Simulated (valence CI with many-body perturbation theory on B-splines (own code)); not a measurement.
A CI+MBPT run for Mc42+

Calculated by relativistic CI+MBPT: five valence electrons over a frozen Dirac-Fock core [Xe] 4f14, a basis of 6 s, 6 p, 5 d, 5 f, 1 g functions for each j, with the one-electron correlation potential Σ1 (screened to all orders), the two-electron term Σ2, the three-electron term Σ3, Breit, model QED; selected single and double excitations, second order for the rest, scaled by the run's own slope (own B-spline code, finite nucleus).

Command, and the settings that its task file holds:

```sh
python run_cv.py task.json out
```

```
atom Mc  Z=115  mass_number=290  rms_radius_fm=6.1036
core [Xe] 4f14
valence 5d5
avg = 1
basis = S
breit = 1
cap = 10000
capref = 1200
cscale = 1
de = 0.0
dress = 0
eps = 2e-08
extrap = 1
h = 0.27
hh = 1
l2 = 3
lcore = 6
maxit = 60
n2 = 5
natural = 1
nlev = 20
nno = [3, 3, 3, 3, 1]
nroot = 26
nsp = [3, 3, 2, 2, 0]
pt2 = 1
qed = 1
rpa = 1
s1 = 3
s2 = 1
s3 = 1
screen = 1
tol = 2e-05
whole = 1
```

It took 2.2 min on 1 thread of Arm Neoverse N1 (shared host).

Log. The first blocks belong to the next ion, which gives the ionisation energy. Fields: 2J, parity (1 odd), roots, reference size, generating configurations, candidates as configurations/state functions, variational space P, stored matrix elements, Davidson steps; e2 is the range of second-order energies in hartree. The first line gives the box (bohr), its intervals, the orbitals and the steps of their self-consistent field. Window is the range of levels sought, series limit the energy at which the first omitted orbital would enter, core excitation an estimate of the first excitation out of the core, left out the lowest levels not solved, and shifts from estimates the range by which levels moved from their first estimate, all in cm⁻¹.

```
rmax 4.4 intervals 58 orbitals 40 references ['5d5', '5d4 5f', '5d4 6s', '5d4 6p', '5d3 5f2'] scf 4 t 2.3
2J=0 par=0 roots 2 ref 7 generators 4 cand 1152/2061 P 597/1000 nnz 0 it 0
2J=0 par=0 roots 2 ref 7 generators 11 cand 4315/10154 P 1048/1975 nnz 0 it 5
   second order: generators 15 cand 5921/13981 e2 -0.00002 -0.00001
reference levels 446, estimated 31, window 790835 1/cm; series limit 3804312, core excitation 1406839
2J=5 par=0 roots 7 ref 24 generators 10 cand 5706/162517 P 299/3532 nnz 3.1e+06 it 5
2J=5 par=0 roots 7 ref 24 generators 14 cand 6666/189546 P 800/9961 nnz 2e+07 it 7
   second order: generators 28 cand 10349/318668 e2 -0.00061 -0.00026
2J=7 par=0 roots 6 ref 20 generators 9 cand 5697/176698 P 250/3497 nnz 3.2e+06 it 4
2J=7 par=0 roots 6 ref 20 generators 13 cand 7658/240838 P 658/10000 nnz 2.1e+07 it 5
   second order: generators 26 cand 11030/378295 e2 -0.00071 -0.00043
2J=3 par=0 roots 5 ref 19 generators 8 cand 5686/124664 P 347/3487 nnz 2.8e+06 it 5
2J=3 par=0 roots 5 ref 19 generators 11 cand 7600/165652 P 931/10000 nnz 2e+07 it 7
   second order: generators 24 cand 10210/238866 e2 -0.00031 -0.00021
2J=11 par=0 roots 3 ref 7 generators 7 cand 5466/145021 P 347/3481 nnz 3e+06 it 4
2J=11 par=0 roots 3 ref 7 generators 11 cand 6055/172614 P 898/9974 nnz 2e+07 it 5
   second order: generators 22 cand 9722/326913 e2 -0.00019 -0.00016
2J=9 par=0 roots 4 ref 14 generators 7 cand 5616/169012 P 295/3491 nnz 3e+06 it 5
2J=9 par=0 roots 4 ref 14 generators 9 cand 6565/203289 P 742/9966 nnz 2.2e+07 it 8
   second order: generators 19 cand 9360/343600 e2 -0.00036 -0.00028
2J=1 par=0 roots 3 ref 13 generators 7 cand 5464/66813 P 534/3506 nnz 2.7e+06 it 4
2J=1 par=0 roots 3 ref 13 generators 11 cand 6331/76271 P 1466/9986 nnz 1.5e+07 it 5
   second order: generators 20 cand 9571/124336 e2 -0.00007 -0.00005
2J=13 par=0 roots 1 ref 3 generators 2 cand 3007/78514 P 375/3438 nnz 3.3e+06 it 4
2J=13 par=0 roots 1 ref 3 generators 5 cand 4734/109569 P 848/7469 nnz 1.2e+07 it 5
   second order: generators 10 cand 7114/210071 e2 -0.00008 -0.00008
left out: unestimated 1157701, estimated 1116302, shifts from estimates -130 to 67
operators 9.1
```

The Davidson iterations converged. The settings are bad on purpose, so the numbers may not be properties of the ion.

The last digits are not significant, and no measured levels were compared; by estimate large intervals hold to a few tenths of a per cent, small ones and those within an open d or f shell to about a per cent. Only levels of the ground parity were solved; by the run's estimate the other parity begins above the list, which can be wrong where configurations are misplaced. The start configuration was taken from a lighter ion of the sequence.

```
Valence energy                            : -317.1678 hartree
Ionisation energy                         : 1592.5 eV
Reference configurations for the orbitals : 5d5, 5d4 5f, 5d4 6s, 5d4 6p, 5d3 5f2
Radial orbitals                           : 40
Box radius                                : 4.383 bohr
Largest variational space                 : 10000
Lowest levels                             : (5d3/2^4 5d5/2) J=5/2 0, (5d3/2^3 5d5/2^2) J=5/2 [a] 342780, (5d3/2^3 5d5/2^2) J=7/2 [a] 373920, (5d3/2^3 5d5/2^2) J=3/2 [a] 378420, (5d3/2^3 5d5/2^2) J=11/2 382030, (5d3/2^3 5d5/2^2) J=9/2 394440, (5d3/2^3 5d5/2^2) J=5/2 [b] 404310, (5d3/2^3 5d5/2^2) J=7/2 [b] 415200, (5d3/2^3 5d5/2^2) J=1/2 416270, (5d3/2^3 5d5/2^2) J=3/2 [b] 465570, (5d3/2^2 5d5/2^3) J=5/2 [a] 712980, (5d3/2^2 5d5/2^3) J=7/2 [a] 738640, (5d3/2^2 5d5/2^3) J=11/2 743860, (5d3/2^2 5d5/2^3) J=9/2 [a] 747120 cm⁻¹
```

Levels are named by their leading jj configuration (3d3/2^4 stands for four electrons in 3d with j = 3/2), which in mixed levels can hold well under half, so a name can repeat and another be missing. Letters in brackets count levels of one name in rising energy.
